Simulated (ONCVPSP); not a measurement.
Scattering properties, ONCV potential for thulium (Tm)

* Element: thulium
* Generator: ONCVPSP 4.0.1
* Type: optimised norm-conserving Vanderbilt (ONCV)
* Functional: PBE
* Relativity: scalar-relativistic
* Frozen core: [Kr] 4d10
* Valence charge: 23
* Reference configuration: 4f12 5s2 5p6 (charge +3)
* Partial waves: 5s: rc 1.40 bohr, ncon 4, nbas 8, qcut 4 1/bohr, 1 projector; 5p: rc 1.40 bohr, ncon 4, nbas 8, qcut 5.7 1/bohr, 2 projectors, debl 3.3 Ha; d scattering state at 0.21 Ha: rc 1.40 bohr, ncon 3, nbas 6, qcut 7.1 1/bohr, 3 projectors, debl 2.8 Ha; 4f: rc 0.95 bohr, ncon 5, nbas 9, qcut 18.8 1/bohr, 3 projectors, debl 3.8 Ha
* Local potential: polynomial inside 0.60 bohr (lpopt 5, dvloc0 0 Ha)
* Core correction: none

In the d channel the program set the typed energies aside and used 0.050, 2.850, 5.650 Ha.

The phase is arctan(r·R′/R) of the radial function R(r), unwrapped; energies in Ha, scanned from -5 to 5 Ha. A pole is an energy at which the radial function vanishes at the test radius. The pseudo phase is shifted by a multiple of π to meet the all-electron one at the reference energy, and phase errors are pseudo minus all-electron; the curves can meet again beyond the range given. Levels narrower than the energy grid can be missing from the lists of poles.

Problem. For each channel, where are the poles, and over which energies does the pseudopotential scatter like the atom?

Solution.

```
channel  radius (bohr)  reference energy (Ha)  poles, all-electron  poles, pseudo  unbroken range about the reference energy with phases within 0.05 rad  phase error 1 Ha above the reference energy (rad)
      s           1.42                  -3.08                -0.79    -1.74, 0.24                                                           -4.2 to -1.9                                             -0.029
      p           1.42                  -2.07                 1.18           1.18                                                        the whole range                                             -0.000
      d           1.42                   0.05                 4.06           4.06                                                        the whole range                                             +0.000
      f           0.96                  -1.31                 0.48           0.48                                                        the whole range                                             -0.000
```

Note: ghosts flagged at negative energy: s at -878.2 eV, p at -322.8 eV, s at -39.3 eV; GHOST(+) flagged for d at 182.1 eV. A true bound ghost makes a file unfit for plane-wave use.

Phases in the f channel:

```
E (Ha)  all-electron  pseudo
 -4.96         0.938   0.938
 -4.72         0.896   0.896
 -4.48         0.846   0.846
 -4.24         0.787   0.786
 -4.00         0.714   0.714
 -3.76         0.625   0.624
 -3.52         0.514   0.513
 -3.28         0.375   0.374
 -3.04         0.203   0.203
 -2.80        -0.001  -0.002
 -2.56        -0.228  -0.229
 -2.32        -0.459  -0.460
 -2.08        -0.671  -0.672
 -1.84        -0.853  -0.854
 -1.60        -1.002  -1.003
 -1.36        -1.123  -1.123
 -1.12        -1.220  -1.220
 -0.88        -1.299  -1.299
 -0.64        -1.365  -1.365
 -0.40        -1.420  -1.421
 -0.16        -1.468  -1.468
  0.08        -1.510  -1.510
  0.32        -1.547  -1.547
  0.56        -1.581  -1.581
  0.80        -1.612  -1.612
  1.04        -1.641  -1.641
  1.28        -1.668  -1.668
  1.52        -1.694  -1.694
  1.76        -1.719  -1.719
  2.00        -1.744  -1.744
  2.24        -1.768  -1.768
  2.48        -1.793  -1.793
  2.72        -1.819  -1.819
  2.96        -1.845  -1.845
  3.20        -1.872  -1.872
  3.44        -1.900  -1.900
  3.68        -1.931  -1.931
  3.92        -1.964  -1.964
  4.16        -1.999  -1.999
  4.40        -2.038  -2.038
  4.64        -2.081  -2.081
  4.88        -2.129  -2.129
```

The ONCVPSP run behind this needed 10 s (wall time) on one thread (processor not recorded).
